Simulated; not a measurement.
## Molecular dynamics of BClFH3O

Input file:

```yaml
crystal:
  periodic: [false, false, false]
  atoms:
    - { symbol: B, position_ang: [0.107308, 0.32744, 0.023736] }
    - { symbol: F, position_ang: [-0.147349, -0.317991, 1.542225] }
    - { symbol: Cl, position_ang: [1.603572, -0.370669, -0.67456] }
    - { symbol: H, position_ang: [-0.922766, 0.215603, -0.57394] }
    - { symbol: O, position_ang: [0.316419, 1.625083, 0.729083] }
    - { symbol: H, position_ang: [1.248537, 1.886667, 0.692133] }
    - { symbol: H, position_ang: [0.091481, 0.760068, 1.655123] }
basis:
  gaussian: { orbitals: cc-pVDZ }
hamiltonian:
  xc: pbe0
md:
  timestep: 0.5
  n_steps: 200
  ensemble: nve
  temperature: 300.0
  initial_velocities: maxwell_boltzmann
  seed: 8460
```

Launched with:

```bash
$ dft run input.yaml --threads 1 --pin off --max-ram 2048MiB --backend cpu --events-out ev --progress --plain --runs-dir out
```

It starts at the highest image of a converged band, a first-order saddle point between two minima.

Output, in part (one step line in 4, the closing report, with atoms numbered from 0):

```
md step     0: t =     0.00 fs  T =   300.0 K  F+E_penalty+E_count = -18004.15641356 eV  E_kin = 0.193890 eV  conserved = -18003.96252356 eV  (25 SCF iters)
md step     4: t =     2.00 fs  T =   254.5 K  F+E_penalty+E_count = -18004.12639026 eV  E_kin = 0.164508 eV  conserved = -18003.96188247 eV  (31 SCF iters)
md step     8: t =     4.00 fs  T =   261.2 K  F+E_penalty+E_count = -18004.13106069 eV  E_kin = 0.168842 eV  conserved = -18003.96221828 eV  (31 SCF iters)
md step    12: t =     6.00 fs  T =   256.9 K  F+E_penalty+E_count = -18004.12808340 eV  E_kin = 0.166028 eV  conserved = -18003.96205524 eV  (31 SCF iters)
md step    16: t =     8.00 fs  T =   282.3 K  F+E_penalty+E_count = -18004.14459340 eV  E_kin = 0.182482 eV  conserved = -18003.96211162 eV  (26 SCF iters)
md step    20: t =    10.00 fs  T =   346.8 K  F+E_penalty+E_count = -18004.18621378 eV  E_kin = 0.224120 eV  conserved = -18003.96209341 eV  (31 SCF iters)
md step    24: t =    12.00 fs  T =   432.0 K  F+E_penalty+E_count = -18004.24132757 eV  E_kin = 0.279183 eV  conserved = -18003.96214443 eV  (31 SCF iters)
md step    28: t =    14.00 fs  T =   513.9 K  F+E_penalty+E_count = -18004.29451271 eV  E_kin = 0.332121 eV  conserved = -18003.96239145 eV  (31 SCF iters)
md step    32: t =    16.00 fs  T =   548.6 K  F+E_penalty+E_count = -18004.31675093 eV  E_kin = 0.354579 eV  conserved = -18003.96217193 eV  (30 SCF iters)
md step    36: t =    18.00 fs  T =   570.2 K  F+E_penalty+E_count = -18004.33090202 eV  E_kin = 0.368520 eV  conserved = -18003.96238186 eV  (31 SCF iters)
md step    40: t =    20.00 fs  T =   543.6 K  F+E_penalty+E_count = -18004.31337097 eV  E_kin = 0.351341 eV  conserved = -18003.96202981 eV  (31 SCF iters)
md step    44: t =    22.00 fs  T =   568.6 K  F+E_penalty+E_count = -18004.32966655 eV  E_kin = 0.367461 eV  conserved = -18003.96220539 eV  (31 SCF iters)
md step    48: t =    24.00 fs  T =   631.8 K  F+E_penalty+E_count = -18004.37035268 eV  E_kin = 0.408361 eV  conserved = -18003.96199148 eV  (31 SCF iters)
md step    52: t =    26.00 fs  T =   737.0 K  F+E_penalty+E_count = -18004.43883537 eV  E_kin = 0.476333 eV  conserved = -18003.96250251 eV  (30 SCF iters)
md step    56: t =    28.00 fs  T =   775.5 K  F+E_penalty+E_count = -18004.46335377 eV  E_kin = 0.501198 eV  conserved = -18003.96215547 eV  (31 SCF iters)
md step    60: t =    30.00 fs  T =   820.3 K  F+E_penalty+E_count = -18004.49252886 eV  E_kin = 0.530141 eV  conserved = -18003.96238736 eV  (31 SCF iters)
md step    64: t =    32.00 fs  T =   811.7 K  F+E_penalty+E_count = -18004.48677533 eV  E_kin = 0.524592 eV  conserved = -18003.96218370 eV  (31 SCF iters)
md step    68: t =    34.00 fs  T =   794.4 K  F+E_penalty+E_count = -18004.47556675 eV  E_kin = 0.513429 eV  conserved = -18003.96213787 eV  (31 SCF iters)
md step    72: t =    36.00 fs  T =   806.7 K  F+E_penalty+E_count = -18004.48355628 eV  E_kin = 0.521359 eV  conserved = -18003.96219693 eV  (31 SCF iters)
md step    76: t =    38.00 fs  T =   836.2 K  F+E_penalty+E_count = -18004.50257484 eV  E_kin = 0.540454 eV  conserved = -18003.96212036 eV  (31 SCF iters)
md step    80: t =    40.00 fs  T =   875.0 K  F+E_penalty+E_count = -18004.52797206 eV  E_kin = 0.565517 eV  conserved = -18003.96245521 eV  (30 SCF iters)
md step    84: t =    42.00 fs  T =   862.1 K  F+E_penalty+E_count = -18004.51926541 eV  E_kin = 0.557173 eV  conserved = -18003.96209279 eV  (26 SCF iters)
md step    88: t =    44.00 fs  T =   848.3 K  F+E_penalty+E_count = -18004.51086221 eV  E_kin = 0.548286 eV  conserved = -18003.96257625 eV  (31 SCF iters)
md step    92: t =    46.00 fs  T =   759.5 K  F+E_penalty+E_count = -18004.45265237 eV  E_kin = 0.490891 eV  conserved = -18003.96176098 eV  (31 SCF iters)
md step    96: t =    48.00 fs  T =   782.0 K  F+E_penalty+E_count = -18004.46782420 eV  E_kin = 0.505422 eV  conserved = -18003.96240175 eV  (31 SCF iters)
md step   100: t =    50.00 fs  T =   798.0 K  F+E_penalty+E_count = -18004.47768267 eV  E_kin = 0.515758 eV  conserved = -18003.96192456 eV  (31 SCF iters)
md step   104: t =    52.00 fs  T =   861.9 K  F+E_penalty+E_count = -18004.51966902 eV  E_kin = 0.557045 eV  conserved = -18003.96262432 eV  (30 SCF iters)
md step   108: t =    54.00 fs  T =   844.6 K  F+E_penalty+E_count = -18004.50793688 eV  E_kin = 0.545895 eV  conserved = -18003.96204195 eV  (31 SCF iters)
md step   112: t =    56.00 fs  T =   842.7 K  F+E_penalty+E_count = -18004.50712975 eV  E_kin = 0.544667 eV  conserved = -18003.96246325 eV  (31 SCF iters)
md step   116: t =    58.00 fs  T =   775.7 K  F+E_penalty+E_count = -18004.46338658 eV  E_kin = 0.501356 eV  conserved = -18003.96203068 eV  (31 SCF iters)
md step   120: t =    60.00 fs  T =   752.5 K  F+E_penalty+E_count = -18004.44857155 eV  E_kin = 0.486367 eV  conserved = -18003.96220435 eV  (31 SCF iters)
md step   124: t =    62.00 fs  T =   760.0 K  F+E_penalty+E_count = -18004.45331594 eV  E_kin = 0.491169 eV  conserved = -18003.96214675 eV  (31 SCF iters)
md step   128: t =    64.00 fs  T =   783.2 K  F+E_penalty+E_count = -18004.46829263 eV  E_kin = 0.506150 eV  conserved = -18003.96214264 eV  (31 SCF iters)
md step   132: t =    66.00 fs  T =   807.2 K  F+E_penalty+E_count = -18004.48425396 eV  E_kin = 0.521716 eV  conserved = -18003.96253769 eV  (30 SCF iters)
md step   136: t =    68.00 fs  T =   761.8 K  F+E_penalty+E_count = -18004.45444380 eV  E_kin = 0.492325 eV  conserved = -18003.96211864 eV  (31 SCF iters)
md step   140: t =    70.00 fs  T =   715.3 K  F+E_penalty+E_count = -18004.42474326 eV  E_kin = 0.462320 eV  conserved = -18003.96242374 eV  (31 SCF iters)
md step   144: t =    72.00 fs  T =   634.7 K  F+E_penalty+E_count = -18004.37192982 eV  E_kin = 0.410216 eV  conserved = -18003.96171374 eV  (30 SCF iters)
md step   148: t =    74.00 fs  T =   678.6 K  F+E_penalty+E_count = -18004.40107733 eV  E_kin = 0.438562 eV  conserved = -18003.96251544 eV  (30 SCF iters)
md step   152: t =    76.00 fs  T =   683.6 K  F+E_penalty+E_count = -18004.40374128 eV  E_kin = 0.441821 eV  conserved = -18003.96192035 eV  (30 SCF iters)
md step   156: t =    78.00 fs  T =   723.5 K  F+E_penalty+E_count = -18004.43018839 eV  E_kin = 0.467572 eV  conserved = -18003.96261612 eV  (30 SCF iters)
md step   160: t =    80.00 fs  T =   678.8 K  F+E_penalty+E_count = -18004.40065188 eV  E_kin = 0.438700 eV  conserved = -18003.96195149 eV  (30 SCF iters)
md step   164: t =    82.00 fs  T =   676.6 K  F+E_penalty+E_count = -18004.39968774 eV  E_kin = 0.437277 eV  conserved = -18003.96241121 eV  (31 SCF iters)
md step   168: t =    84.00 fs  T =   637.2 K  F+E_penalty+E_count = -18004.37375834 eV  E_kin = 0.411813 eV  conserved = -18003.96194540 eV  (30 SCF iters)
md step   172: t =    86.00 fs  T =   653.3 K  F+E_penalty+E_count = -18004.38453522 eV  E_kin = 0.422225 eV  conserved = -18003.96231021 eV  (32 SCF iters)
md step   176: t =    88.00 fs  T =   662.7 K  F+E_penalty+E_count = -18004.39041268 eV  E_kin = 0.428278 eV  conserved = -18003.96213473 eV  (31 SCF iters)
md step   180: t =    90.00 fs  T =   675.3 K  F+E_penalty+E_count = -18004.39876280 eV  E_kin = 0.436477 eV  conserved = -18003.96228588 eV  (31 SCF iters)
md step   184: t =    92.00 fs  T =   659.3 K  F+E_penalty+E_count = -18004.38852955 eV  E_kin = 0.426088 eV  conserved = -18003.96244156 eV  (30 SCF iters)
md step   188: t =    94.00 fs  T =   585.1 K  F+E_penalty+E_count = -18004.34019725 eV  E_kin = 0.378133 eV  conserved = -18003.96206398 eV  (27 SCF iters)
md step   192: t =    96.00 fs  T =   546.0 K  F+E_penalty+E_count = -18004.31501498 eV  E_kin = 0.352882 eV  conserved = -18003.96213327 eV  (24 SCF iters)
md step   196: t =    98.00 fs  T =   554.8 K  F+E_penalty+E_count = -18004.32050436 eV  E_kin = 0.358542 eV  conserved = -18003.96196262 eV  (24 SCF iters)
md step   200: t =   100.00 fs  T =   638.7 K  F+E_penalty+E_count = -18004.37530101 eV  E_kin = 0.412823 eV  conserved = -18003.96247803 eV  (26 SCF iters)
Total energy: -18004.37532164 eV, -661.6485892665 hartree
Atom 0 at     0.386732     0.969827    -0.624243 Å, force    -0.169078    -1.146877    -1.198426 eV/Å
Atom 1 at    -0.512429    -1.158236     2.589792 Å, force     0.566590    -0.606174     0.077377 eV/Å
Atom 2 at     1.623686    -0.293178    -0.758107 Å, force     0.039361    -0.074439     0.146146 eV/Å
Atom 3 at    -0.603294     0.858644    -1.292138 Å, force    -0.073306     0.015654     0.033598 eV/Å
Atom 4 at     0.563606     2.046394     0.104306 Å, force     0.143472     1.019069     1.264308 eV/Å
Atom 5 at     1.337915     1.990730     0.684273 Å, force     0.059786     0.127510    -0.191505 eV/Å
Atom 6 at    -1.063820    -0.451816     2.440790 Å, force    -0.566825     0.665255    -0.131498 eV/Å
Dipole moment:    -0.099428     0.428669     0.182286 e Å
```

The run went to its last step. The conserved energy stayed within 0.13 meV per atom of its start (net change 0.0066 meV per atom), so the integration is sound. The kinetic energy rose, since the run started high on the potential surface and went downhill. It ends in pieces (BClH2O + FH), so much of that is their flight and rotation, not heat. A run of 0.1 ps of so small a system gives no equilibrium averages. The orbitals stay closed-shell, which can raise the energy where a bond breaks towards radicals; this wasn't checked here.

Between its relaxed ends the band would form F2–H7 and break B1–F2, O5–H7. These pairs go: F2–H7 1.11 → 0.91 Å, B1–F2 1.67 → 3.96 Å, O5–H7 1.29 → 3.79 Å. In the last frame they stand as after the step (other bonds may differ from the relaxed reactants and products). It ends as BClH2O + FH. Pairs count as bonded within 1.25 times the sum of covalent radii (0.12 Å more for H–H).

Last frame:

```xyz
7
Properties=species:S:1:pos:R:3
B 0.387 0.970 -0.624
F -0.512 -1.158 2.590
Cl 1.624 -0.293 -0.758
H -0.603 0.859 -1.292
O 0.564 2.046 0.104
H 1.338 1.991 0.684
H -1.064 -0.452 2.441
```

Time of the run: 4.6 min on 1 thread of Intel(R) Xeon(R) 6975P-C (Granite Rapids) (shared host), peak memory 0.18 GiB.
